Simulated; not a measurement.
Li II, 2 electrons, occupied as [He] (the NIST ground configuration).

Method: scalar-relativistic Kohn-Sham, PBE, spin-unpolarised, spherical densities, point nucleus; computed with a radial shooting solver on a logarithmic mesh with Libxc functionals.

Energy parts (hartree):
| part | energy |
|---|---|
| total | -7.25756 |
| kinetic | 7.21755 |
| electron-nucleus | -16.09286 |
| Hartree | 3.27912 |
| exchange-correlation | -1.66137 |

Orbitals (lengths in bohr, moments of r in powers of bohr; r(90%) holds 90 % of the orbital's charge):
| orbital | occ. | eigenvalue (hartree) | r(90%) |
|---|---|---|---|
| 1s | 2 | -2.22019 | 1.05 |

The highest occupied level is 1s at -60.415 eV. Summed over all electrons, <r^2> = 0.9195 bohr^2, which gives a Langevin (diamagnetic) susceptibility term of -0.728 x 10^-6 cm^3/mol. For comparison, the ionisation energy in NIST's Atomic Spectra Database is 75.640 eV (theoretical). In exact Kohn-Sham theory the highest level is minus the ionisation energy, but local and semilocal functionals leave it too shallow, through self-interaction and a potential that decays too fast; potentials with the right tail come closer.

The calculation behind this took 0.02 s of wall time on one thread (processor not recorded).
